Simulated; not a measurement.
Geometry (Å), basis def2-TZVPD:
```xyz
2

Ge     0.00000     0.00000    -1.50938
I      0.00000     0.00000     0.91132
```

Output of a run of the program:

```
WARN dft: RAYON_NUM_THREADS=1 ignored (pool sized by the plan → 1); use --threads N
Functional definition: revPBE
integrals: 0.04 GiB planned
787 factors; their error is unknown
mean field: 0.29 GiB planned
mean field evaluation 1: about -64605.7927 eV, gradient 3.4e1 eV
mean field evaluation 2: about -64538.8917 eV, gradient 1.3e2 eV
mean field evaluation 4: about -64608.9774 eV, gradient 1.0e1 eV
mean field evaluation 8: about -64609.2030 eV, gradient 9.6e-2 eV
mean field evaluation 16: about -64609.1885 eV, gradient 1.1e-5 eV
mean field -64609.18853701 eV, -2374.3438850544 hartree, gradient 5.8e-6 eV, S^2 0.000000; 0 other end points of the search recorded, 0 dependent functions left out
the calculation of the forces begins
reference -64609.18857045 eV, -2374.3438862833 hartree; 28, 28 occupied and 85, 85 virtual orbitals, 787 factors
Total energy: -64609.18857045 eV, -2374.3438862833 hartree
Atom 0 at    -0.000000    -0.000000    -1.509380 Å, force    -0.000000    -0.000000    -0.189799 eV/Å
Atom 1 at     0.000000     0.000000     0.911324 Å, force     0.000000     0.000000     0.189799 eV/Å
Dipole moment:    -0.000000     0.000000    -0.664963 e Å
```

Write an input that produces this run.

Several could match; the one computed here: 
Input:
```yaml
crystal:
  periodic: [false, false, false]
  atoms:
    - {symbol: Ge, position_ang: [-0.00000000, -0.00000000, -1.50938001]}
    - {symbol: I, position_ang: [0.00000000, 0.00000000, 0.91132378]}
basis:
  gaussian:
    orbitals: def2-TZVPD
hamiltonian:
  xc: {name: revPBE}
total_charge: 1
output: {forces: true}
```
